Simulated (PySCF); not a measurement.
# TlAt and its ions

RHF-CCSD; Tl def2-SVP with ECP60, At def2-SVP with ECP60; scalar-relativistic core potentials (PySCF 2.14). Neutral (RHF): singlet (closed shell), Re = 2.970 Å, ωe = 125 cm⁻¹, De = 3.00 eV.

TlAt⁺ (UHF): doublet (π ↑), Re = 3.571 Å, ωe = 52.5 cm⁻¹. The energies at the minima are -433.13749 hartree for TlAt and -432.84948 for TlAt⁺.

Task: Work out the adiabatic ionisation energy, without and with harmonic zero-point energies (1 hartree = 27.2114 eV, 1 eV = 8065.5 cm⁻¹), and the change of the bond length.

Result: At CCSD: 0.28801 hartree = 7.837 eV between the minima; the zero-point term (52.5 − 125.0)/2 cm⁻¹ = -0.004 eV makes it 7.833 eV. Re changes by +60.1 pm against the neutral. The electron leaves a π orbital, and the ion is left as a loose complex of an ion and an atom.

Correlated steps freeze 8 core orbitals. Correlated levels converge slowly with the basis: in double zeta they bind strong bonds too weakly, by up to about 1 eV, and carry superposition errors of some tenths. These are scalar-relativistic numbers at best; spin–orbit coupling would shift them, the dissociation energy most. Where the molecule has an RHF reference, its open-shell atoms are computed with UHF. States were picked by a PBE0 search and need not be the measured ground states.

Neutral and ion stand on different kinds of reference determinant, which adds to the error of the difference.
